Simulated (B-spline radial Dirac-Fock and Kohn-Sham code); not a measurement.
## Photoemission from Th⁺ at 5060 eV, detector at θ = 54.7°, φ = 0°

System: Th⁺, [Rn] 6d1 7s2. Level of theory: Dirac-Hartree-Slater photoionisation with a Latter tail; cross sections with all multipoles, angular parameters from the dipole term and its interference with E2; a radial B-spline solver. Thresholds are orbital energies of the model. For linearly polarised light dσ/dΩ = σ/(4π) [1 + β P₂(cos θ) + (δ + γ cos²θ) sin θ cos φ], with θ from the polarisation vector and φ the angle between the beam and the projection of the electron momentum on the plane normal to the polarisation. The dipole factor is 1 + βP₂ and the non-dipole term is the rest of the bracket. Open shells are filled statistically over j.

```csv
subshell,threshold (eV),σ (kb),β,γ,δ,dipole factor,non-dipole term,dσ/dΩ (kb/sr)
3p1/2,4840.6,20.5,0.78,0.48,0.269,1.001,+0.351,2.21
3p3/2,4044.0,52.7,1.24,0.25,0.044,1.001,+0.105,4.64
3d3/2,3510.3,74.5,1.03,-0.22,0.040,1.001,-0.027,5.78
3d5/2,3345.9,100,1.13,-0.12,0.040,1.001,0.000,7.97
4s,1318.9,5.00,1.82,0.36,-0.004,1.002,+0.094,0.436
4p1/2,1170.7,6.51,1.68,0.03,-0.009,1.001,+0.002,0.519
4p3/2,964.1,14.1,1.69,-0.06,0.007,1.001,-0.010,1.11
4d3/2,722.7,13.3,1.40,0.28,0.059,1.001,+0.124,1.19
4d5/2,684.2,17.9,1.35,0.36,0.055,1.001,+0.144,1.63
4f5/2,366.1,4.75,1.01,0.94,0.206,1.001,+0.423,0.538
4f7/2,356.1,5.84,0.97,0.96,0.209,1.001,+0.432,0.666
5s,302.8,1.36,1.83,0.21,-0.004,1.002,+0.053,0.114
5p1/2,245.4,1.60,1.72,0.00,-0.010,1.002,-0.009,0.127
5p3/2,197.2,3.29,1.74,-0.05,0.008,1.002,-0.006,0.261
5d3/2,112.0,2.44,1.44,0.35,0.057,1.001,+0.143,0.222
5d5/2,104.8,3.24,1.37,0.43,0.054,1.001,+0.162,0.300
6s,58.23,0.292,1.83,0.18,-0.004,1.002,+0.044,0.0243
6p1/2,41.08,0.299,1.73,0.00,-0.010,1.002,-0.010,0.0236
6p3/2,32.39,0.580,1.75,-0.04,0.008,1.002,-0.005,0.0460
6d3/2,12.34,0.0255,1.45,0.37,0.056,1.001,+0.146,0.00233
6d5/2,11.59,0.0328,1.37,0.44,0.054,1.001,+0.164,0.00305
7s,11.91,0.0437,1.83,0.17,-0.004,1.002,+0.043,0.00363
```

Values without a named source are computed, but for edge energies of neutral atoms, which are taken from tables.
